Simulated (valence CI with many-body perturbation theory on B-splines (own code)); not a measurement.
**Pa XX: calculated level list**

Calculated by valence CI with perturbative core correlation (CI+MBPT): four valence electrons over a frozen Dirac-Fock core [Xe] 4f14, radial functions for each j: 7 s, 7 p, 8 d, 6 f, 4 g, 1 h, with the one-electron correlation potential Σ1 (screened to all orders), the two-electron term Σ2, the three-electron term Σ3, Breit, model QED; selected single and double excitations, second order for the rest, scaled by the run's own slope (own B-spline code, finite nucleus).

No measured spectrum was set against this ion. As an estimate, terms of the open shell hold to 2 to 4 % of their energy, and close levels can change places. Excitations out of the core, of the other parity, are not computed and may begin above about 74 eV (a cautious bound); beyond it only levels of the ground parity were kept, without lifetimes.

Levels 1 to 45 of 72, with energies above the lowest level, (5d3/2^4) J=0. "Leading %" is the weight of the configuration and term that name the level; weights of strongly mixed levels are sums over their largest components and can fall short. In the jj column 3d3/2^4 stands for four electrons in 3d with j = 3/2.

| No. | Configuration | Term | J | E (cm⁻¹) | Leading % | Leading jj | Second component |
| --- | --- | --- | --- | --- | --- | --- | --- |
| 1 | 5d4 | 3P | 0 | 0 | 57 | 5d3/2^4 (97 %) | 31 % 5d4 5D |
| 2 | 5d4 | 5D | 1 | 59150 | 63 | 5d3/2^3 5d5/2 (97 %) | 37 % 5d4 3P |
| 3 | 5d4 | 5D | 2 | 81274 | 48 | 5d3/2^3 5d5/2 (86 %) | 15 % 5d4 3D |
| 4 | 5d4 | 3F | 4 | 81350 | 29 | 5d3/2^3 5d5/2 (97 %) | 23 % 5d4 3H |
| 5 | 5d4 | 3F | 3 | 87835 | 28 | 5d3/2^3 5d5/2 (89 %) | 27 % 5d4 5D |
| 6 | 5d4 | 5D | 0 | 134640 | 63 | 5d3/2^2 5d5/2^2 (96 %) | 21 % 5d4 1S |
| 7 | 5d4 | 5D | 2 | 137720 | 41 | 5d3/2^2 5d5/2^2 (88 %) | 21 % 5d4 3F |
| 8 | 5d4 | 3H | 4 | 139970 | 40 | 5d3/2^2 5d5/2^2 (96 %) | 39 % 5d4 5D |
| 9 | 5d4 | 5D | 3 | 142070 | 47 | 5d3/2^2 5d5/2^2 (88 %) | 37 % 5d4 3G |
| 10 | 5d4 | 3H | 5 | 150760 | 68 | 5d3/2^2 5d5/2^2 (100 %) | 32 % 5d4 3G |
| 11 | 5d4 | 3P | 1 | 155580 | 45 | 5d3/2^2 5d5/2^2 (93 %) | 37 % 5d4 3D |
| 12 | 5d4 | 3H | 6 | 157090 | 50 | 5d3/2^2 5d5/2^2 (99 %) | 50 % 5d4 1I |
| 13 | 5d4 | 3F | 3 | 163400 | 44 | 5d3/2^2 5d5/2^2 (95 %) | 27 % 5d4 3D |
| 14 | 5d4 | 3G | 4 | 164290 | 57 | 5d3/2^2 5d5/2^2 (97 %) | 37 % 5d4 1G |
| 15 | 5d4 | 3D | 2 | 165720 | 33 | 5d3/2^2 5d5/2^2 (96 %) | 32 % 5d4 3F |
| 16 | 5d4 | 3F | 2 | 186610 | 47 | 5d3/2^2 5d5/2^2 (94 %) | 30 % 5d4 3P |
| 17 | 5d4 | 3F | 4 | 192470 | 64 | 5d3/2^2 5d5/2^2 (87 %) | 20 % 5d4 1G |
| 18 | 5d4 | 3P | 2 | 211360 | 38 | 5d3/2^2 5d5/2^2 (88 %) | 34 % 5d4 1D |
| 19 | 5d4 | 5D | 4 | 218200 | 28 | 5d3/2 5d5/2^3 (86 %) | 27 % 5d4 1G |
| 20 | 5d4 | 3F | 3 | 218620 | 45 | 5d3/2 5d5/2^3 (95 %) | 24 % 5d4 5D |
| 21 | 5d4 | 3D | 1 | 226780 | 56 | 5d3/2 5d5/2^3 (95 %) | 26 % 5d4 3P |
| 22 | 5d4 | 3G | 5 | 228880 | 68 | 5d3/2 5d5/2^3 (99 %) | 32 % 5d4 3H |
| 23 | 5d4 | 3P | 0 | 230680 | 63 | 5d3/2^2 5d5/2^2 (57 %) | 36 % 5d4 1S |
| 24 | 5d4 | 1I | 6 | 231390 | 50 | 5d3/2 5d5/2^3 (99 %) | 50 % 5d4 3H |
| 25 | 5d4 | 3F | 2 | 241800 | 49 | 5d3/2 5d5/2^3 (90 %) | 38 % 5d4 3P |
| 26 | 5d4 | 3D | 3 | 245380 | 35 | 5d3/2 5d5/2^3 (97 %) | 35 % 5d4 1F |
| 27 | 5d4 | 1S | 0 | 261780 | 76 | 5d3/2 5d5/2^3 (51 %) | 19 % 5d4 3P |
| 28 | 5d4 | 3P | 1 | 267380 | 91 | 5d3/2 5d5/2^3 (97 %) | 7 % 5d4 3D |
| 29 | 5d4 | 3F | 3 | 267790 | 66 | 5d3/2 5d5/2^3 (99 %) | 31 % 5d4 1F |
| 30 | 5d4 | 1G | 4 | 271280 | 70 | 5d3/2 5d5/2^3 (95 %) | 21 % 5d4 3F |
| 31 | 5d4 | 1D | 2 | 276130 | 64 | 5d3/2 5d5/2^3 (80 %) | 26 % 5d4 3P |
| 32 | 5d4 | 3F | 4 | 308700 | 48 | 5d5/2^4 (95 %) | 22 % 5d4 1G |
| 33 | 5d4 | 1D | 2 | 326210 | 41 | 5d5/2^4 (86 %) | 23 % 5d4 3D |
| 34 | 5d4 | 1S | 0 | 369120 | 54 | 5d5/2^4 (86 %) | 44 % 5d4 3P |
| 35 | 5d3.6s | 5F | 1 | 876440 | 56 | 5d3/2^3 6s (94 %) | 33 % 5d3.6s 3D |
| 36 | 5d3.6s | 5F | 2 | 882340 | 28 | 5d3/2^3 6s (95 %) | 24 % 5d3.6s 3D |
| 37 | 5d3.6s | 5F | 3 | 939640 | 71 | 5d3/2^2 5d5/2 6s (96 %) | 12 % 5d3.6s 3D |
| 38 | 5d3.6s | 5F | 2 | 942270 | 56 | 5d3/2^2 5d5/2 6s (94 %) | 13 % 5d3.6s 3F |
| 39 | 5d3.6s | 5P | 1 | 951780 | 42 | 5d3/2^2 5d5/2 6s (96 %) | 36 % 5d3.6s 3P |
| 40 | 5d3.6s | 3F | 2 | 953810 | 45 | 5d3/2^2 5d5/2 6s (99 %) | 32 % 5d3.6s 5P |
| 41 | 5d3.6s | 3G | 4 | 955370 | 40 | 5d3/2^2 5d5/2 6s (93 %) | 38 % 5d3.6s 5F |
| 42 | 5d3.6s | 3G | 5 | 959230 | 43 | 5d3/2^2 5d5/2 6s (96 %) | 24 % 5d3.6s 3H |
| 43 | 5d3.6s | 3G | 3 | 962470 | 50 | 5d3/2^2 5d5/2 6s (96 %) | 38 % 5d3.6s 3F |
| 44 | 5d3.6s | 3P | 1 | 963470 | 36 | 5d3/2^2 5d5/2 6s (95 %) | 32 % 5d3.6s 1P |
| 45 | 5d3.6s | 3H | 4 | 965160 | 40 | 5d3/2^2 5d5/2 6s (98 %) | 36 % 5d3.6s 1G |

The ionisation energy to 5d3 4F_3/2 of the next ion comes out as 461.48 eV (NIST: 460 ± 4 eV (theoretical)). All 72 levels together are meant to be complete up to 597070 cm⁻¹.

The run behind this took 4.5 min of wall time on one thread of Intel Xeon at 2.3 GHz. The host was shared, so the time is rough.
